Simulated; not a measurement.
A set of 12 reactions (hydrolysis), with CCSD(T)/CBS values in kJ/mol:

```tsv
reaction	ΔE
`C[BH][SbH2]` + H₂O → `O[BH][SbH2]` + CH₄	-130.4
`O[SiH2][AlH][Cl]` + H₂O → `[OH][AlH][SiH2]O` + HCl	36.2
`N[SiH](F)C[SiH3]` + H₂O → `N[SiH](F)CO` + SiH₄	123.5
`[OH][Al]([Cl])[Cl]` + H₂O → `[OH][Al]([OH])[Cl]` + HCl	26.1
`[SH][K]` + H₂O → `[OH][K]` + H₂S	64.5
`[CH3][Zr]([F])([F])[F]` + H₂O → `[OH][Zr]([F])([F])[F]` + CH₄	-177.3
`[CH3][SnH2][SiH2]F` + H₂O → `[CH3][SnH2][SiH2]O` + H–F	42.5
`[SiH3][AlH][Cl]` + H₂O → `[OH][AlH][SiH3]` + HCl	31.0
`C[O][Zn][O][SiH3]` + H₂O → `C[O][Zn][OH]` + `O[SiH3]`	25.7
`BCCCl` + H₂O → `BCCO` + HCl	31.7
`COCBC=N` + H₂O → `N=CBO` + `COC`	-150.0
`NB(Cl)CF` + H₂O → `NB(O)CF` + HCl	-33.0
```

Isolated molecules relaxed with PBE0-D4/def2-TZVP; ΔE leaves out vibrations. CBS: MP2 limit from def2 TZ/QZ plus the TZ coupled-cluster correction, frozen cores. This one scheme is used for every species. DFT in def2-TZVPP. B3LYP here is the variant with VWN-RPA as its local correlation; programs differ in this. Elements past krypton have def2 core potentials. For K, Sb, Sn, Zr outer-core shells are correlated without core-valence functions, which leaves a few kJ/mol of doubt a bond. Scalar relativity is left out up to krypton. One conformer a species, not always the lowest.

(1) Give the mean, mean absolute and largest difference (level minus CCSD(T)/CBS, kJ/mol) for: B3LYP-D4, ωB97X-V, B2PLYP, PBE, r2SCAN, PBE0, B3LYP, MP2/def2-TZVPP, CCSD/def2-TZVPP, MP2/def2-QZVPP, SCS-MP2/def2-QZVPP, HF/CBS(def2), MP2/CBS(def2), CCSD/CBS(def2). (Estimate.)

The largest T1 diagnostic in the set is 0.017, for `[OH][Zr]([F])([F])[F]` (customary mark 0.02).

CCSD(T)/CBS is a level of theory with its own doubt, and the functionals carry their triple-zeta basis error, so these figures describe this set and don't rank the functionals.

## Answers

(1) The program gave:
| level | mean | mean absolute | largest |
| --- | --- | --- | --- |
| B3LYP-D4 | -5.5 | 5.7 | -13.3 |
| ωB97X-V | -4.6 | 5.0 | -13.0 |
| B2PLYP | -6.7 | 7.0 | -12.6 |
| PBE | -4.6 | 4.8 | -13.9 |
| r2SCAN | -4.4 | 4.6 | -8.8 |
| PBE0 | -1.8 | 3.7 | -9.3 |
| B3LYP | -8.3 | 9.1 | -21.2 |
| MP2/def2-TZVPP | -2.0 | 3.4 | -8.0 |
| CCSD/def2-TZVPP | -3.6 | 4.8 | -7.8 |
| MP2/def2-QZVPP | 0.0 | 2.6 | 7.8 |
| SCS-MP2/def2-QZVPP | -2.5 | 2.8 | -7.6 |
| HF/CBS(def2) | -4.1 | 10.0 | -23.6 |
| MP2/CBS(def2) | 1.4 | 3.3 | 10.0 |
| CCSD/CBS(def2) | -0.1 | 1.0 | -2.2 |

Wall times of runs on species here (2 to 14 atoms): PBE0-D4/def2-TZVPP single point (32 runs), 0.15 to 4.1 s each on 2 to 4 threads, plus one NVIDIA H100 GPU for one of the runs; wB97X-V/def2-TZVPP single point (32 runs), 0.4 to 11 s each on 2 to 4 threads, plus one NVIDIA H100 GPU for one of the runs; PBE0-D4/def2-TZVP relaxation (32 runs), 0.6 s to 2 min each on 2 to 4 threads, plus one NVIDIA H100 GPU for one of the runs; PBE0-D4/def2-TZVP vibrational analysis (27 runs), 0.8 s to 2.9 min each on 2 to 4 threads, plus one NVIDIA H100 GPU for one of the runs. They ran on various AMD EPYC, Arm Neoverse and Intel Xeon processors (where recorded). Some hosts and some GPUs were shared, so the times are rough. The program was a development build.
